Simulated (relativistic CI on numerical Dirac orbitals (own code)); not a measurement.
Bk32+: q coefficients and field-shift factors

Method of calculation: Dirac-Coulomb-Breit CI, orbitals from a KLI potential per configuration, derivatives by finite differences, unscaled Slater integrals, QED left out (own radial code, finite nucleus).

Configuration list (outside the closed core [Kr] 4d10 4f14): 5s²5p³, 5s5p⁴, 5s²5p²5d, 5p⁵, 5s²5p5d², 5s5p³5d, 5s²5p²5f, 5p³5d². Levels of other configurations are missing.

With x = (α/α₀)² − 1 an excitation energy changes as ω = ω₀ + qx; K = 2q/ω₀ is the relative enhancement. Terms are leading LS components, so labels can repeat. The field-shift factor is F = δν/δ⟨r²⟩ for the transition from the lowest level.

Lowest level 5s²5p³ ²P°3/2.

```
         Level  ω₀ (cm⁻¹)   q (cm⁻¹)       K  F (GHz/fm²)
 5s²5p³ ⁴S°3/2     759953  1.171e+06    3.08         -814
 5s²5p³ ²D°5/2     790453  1.168e+06    2.96         -812
 5s²5p³ ²P°1/2     830819   1.17e+06    2.82         -810
5s²5p²5d ²D3/2     980295      48100  0.0981         48.3
5s²5p²5d ²D5/2    1161019     229400   0.395        -80.3
   5s5p⁴ ⁴P5/2    1408925  1.301e+06    1.85        -5710
   5s5p⁴ ²S1/2    1495702  1.333e+06    1.78        -5770
   5s5p⁴ ²P3/2    1507881  1.317e+06    1.75        -5550
 5s²5p³ ²P°3/2    1596558  2.342e+06    2.93        -1650
5s²5p²5d ⁴F5/2    1740105  1.216e+06     1.4         -734
5s²5p²5d ⁴D1/2    1742869  1.221e+06     1.4         -757
5s²5p²5d ⁴F3/2    1743500  1.225e+06    1.41         -825
5s²5p²5d ²G7/2    1771373  1.216e+06    1.37         -720
```

At this charge energies of transitions that change n are usually good to better than 1 %, and those within a shell (Δn = 0) to a few per cent.
